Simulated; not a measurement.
## C3H4Be: structure from calculated spectroscopic constants

These gas-phase data were calculated for one isomer of C3H4Be at B3LYP-D3(BJ)/def2-SVP (harmonic, unscaled wavenumbers; equilibrium rotational constants with average atomic masses):

```
rotational constants            : 29.34, 5.206, 4.563 GHz
all wavenumbers above 1500 cm⁻¹ : 3213, 3126, 3110, 2193, 2011
```

Candidates:

(1) `[BeH][CH]=C=C`, a singlet
(2) `C#[C][Be][CH3]`, a singlet
(3) `[BeH][C]#CC`, a singlet

Q: Which candidate do the data belong to? Where the bands don't settle it, estimate the moments of inertia from typical bond lengths.

A: Candidate (1). No mode falls between 3300 and 3560 cm⁻¹, where the ≡C–H stretch of (2) would stand. The rotational constants decide the rest: (3) would give 157.9, 3.696, 3.696 GHz.

The same quantities for all candidates:

```tsv
	rotational constants (GHz)	wavenumbers above 1500 cm⁻¹	E above the lowest, B3LYP-D3(BJ)/def2-SVP (kcal/mol)
(1)	29.34, 5.206, 4.563	3213, 3126, 3110, 2193, 2011	13.0
(2)	159.8, 2.905, 2.905	3448, 3078, 3078, 3002, 2127	0.0
(3)	157.9, 3.696, 3.696	3103, 3103, 3022, 2267, 2193	2.8
```

Harmonic stretches to hydrogen usually lie a few per cent above observed fundamentals. Programs: an electronic-structure code.

Run times: 6 timed runs behind this (inputs of 8 atoms) took 6.9 to 63 s of wall time each (median 50 s), on one thread of Arm Neoverse V2. Launch command: `dft run input.yaml --threads 1 --pin off --max-ram 2610MiB --events-out events.jsonl --progress --plain --runs-dir runs`. The hosts were shared, so the times are rough. The program was a development build.
